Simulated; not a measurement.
Task: Coulomb parameter of the 4f shell of the erbium ion Er+ in the model configuration [Xe] 4f10 6s1 6p2, as a second difference U = [E(n + 0.5) + E(n - 0.5) - 2 E(n)] / (0.5)^2 with all orbitals relaxed. "Bare": the charge of the atom changes with n. "Screened": the 6p shell takes up the change at fixed total charge, which measures U(4f,4f) + U(6p,6p) - 2 U(4f,6p). Calculated with a radial shooting solver on a logarithmic mesh with Libxc functionals: Dirac Kohn-Sham, PBE, spin-unpolarised, spherical densities, point nucleus; open shells are shared between the two j in proportion to 2j + 1. Estimate both.

Result: U(bare) = 18.505 eV, U(screened by 6p) = 10.506 eV, against the Slater integral F0(4f,4f) = 34.274 eV with frozen orbitals.

Timing: 5 timed runs behind this needed 0.15 to 0.17 s of wall time each (median 0.16 s), on one thread (processor not recorded).
